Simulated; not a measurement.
S-phenylthianthrenium hydroxide (C18H14OS2). Total charge 0; singlet. Geometry PBE-D4/def2-SVP.

```xyz
35

O    -1.7373    1.9511    1.4300
H    -1.3701    2.3472    2.2467
C    -2.7942    0.4952   -3.0234
C    -2.0757   -0.5826   -2.4812
C    -1.2532   -0.3903   -1.3616
C    -1.1761    0.8857   -0.7861
S    -0.1023    1.1999    0.6380
C     1.4944    0.4928   -0.2737
C     1.7064    0.6162   -1.6582
C     2.9906    0.4610   -2.2050
C     4.0837    0.1785   -1.3707
C     3.8902    0.0496    0.0112
C     2.6011    0.2230    0.5488
S     2.4179    0.1377    2.3272
C     0.8477   -0.6816    2.4446
C     0.6996   -1.7582    3.3433
C    -0.5398   -2.3906    3.4882
C    -1.6453   -1.9544    2.7358
C    -1.5160   -0.8791    1.8504
C    -0.2683   -0.2523    1.7006
C    -1.9044    1.9673   -1.2997
C    -2.7052    1.7661   -2.4339
H    -3.4323    0.3414   -3.9066
H    -2.1506   -1.5831   -2.9331
H    -0.6710   -1.2232   -0.9426
H     0.8646    0.8500   -2.3274
H     3.1359    0.5634   -3.2913
H     5.0905    0.0506   -1.7957
H     4.7318   -0.1912    0.6786
H     1.5760   -2.0932    3.9175
H    -0.6444   -3.2298    4.1919
H    -2.6244   -2.4417    2.8553
H    -2.3823   -0.4698    1.3148
H    -1.8630    2.9338   -0.7819
H    -3.2745    2.6105   -2.8509
```

Single mean-field runs in def2-TZVP are fitted with def2-universal-jkfit.

Estimate the orbital energies around the gap (eV) with PBE-D4/def2-SVP, PBE-D4/def2-TZVP, revPBE-D4/def2-TZVP, PBE0-D4/def2-SVP, PBE0-D4/def2-TZVP.


| orbital | PBE-D4/def2-SVP | PBE-D4/def2-TZVP | revPBE-D4/def2-TZVP | PBE0-D4/def2-SVP | PBE0-D4/def2-TZVP |
| --- | --- | --- | --- | --- | --- |
| HOMO−13 | -8.65 | -8.67 | -8.62 | -10.18 | -10.15 |
| HOMO−12 | -8.47 | -8.52 | -8.46 | -9.98 | -9.96 |
| HOMO−11 | -8.41 | -8.47 | -8.41 | -9.93 | -9.95 |
| HOMO−10 | -8.17 | -8.26 | -8.19 | -9.63 | -9.66 |
| HOMO−9 | -7.96 | -8.05 | -7.98 | -9.42 | -9.43 |
| HOMO−8 | -7.20 | -7.27 | -7.20 | -8.49 | -8.51 |
| HOMO−7 | -6.81 | -6.90 | -6.81 | -7.98 | -8.04 |
| HOMO−6 | -6.61 | -6.70 | -6.61 | -7.71 | -7.74 |
| HOMO−5 | -6.51 | -6.57 | -6.49 | -7.55 | -7.57 |
| HOMO−4 | -6.40 | -6.46 | -6.38 | -7.47 | -7.47 |
| HOMO−3 | -6.12 | -6.20 | -6.12 | -7.17 | -7.20 |
| HOMO−2 | -5.30 | -5.57 | -5.48 | -6.67 | -6.94 |
| HOMO−1 | -5.20 | -5.37 | -5.30 | -6.34 | -6.39 |
| HOMO | -4.67 | -4.96 | -4.87 | -5.87 | -6.07 |
| LUMO | -1.77 | -1.92 | -1.82 | -0.94 | -1.06 |
| LUMO+1 | -1.71 | -1.88 | -1.78 | -0.92 | -1.05 |
| LUMO+2 | -1.57 | -1.70 | -1.60 | -0.73 | -0.84 |
| LUMO+3 | -1.33 | -1.48 | -1.38 | -0.47 | -0.60 |
| LUMO+4 | -1.17 | -1.32 | -1.23 | -0.33 | -0.45 |
| LUMO+5 | -1.07 | -1.22 | -1.12 | -0.17 | -0.29 |

Wall-clock times with 35 atoms in the input: PBE-D4/def2-SVP single point, 7 s; PBE0-D4/def2-SVP single point, 8.5 s; PBE-D4/def2-TZVP single point, 10 s; PBE0-D4/def2-TZVP single point, 11 s; revPBE-D4/def2-TZVP single point, 12 s. They ran on one NVIDIA H100 GPU, with 2 threads of AMD EPYC 7R13. Launch command: `dft run in.yaml --threads 2 --pin off --events-out ev --progress --plain --max-ram 32768MiB --backend cuda --devices 0, --max-vram 18GiB`. Each time covers all that its run computed. The hosts and some GPUs were shared with other jobs. The program was a development build.
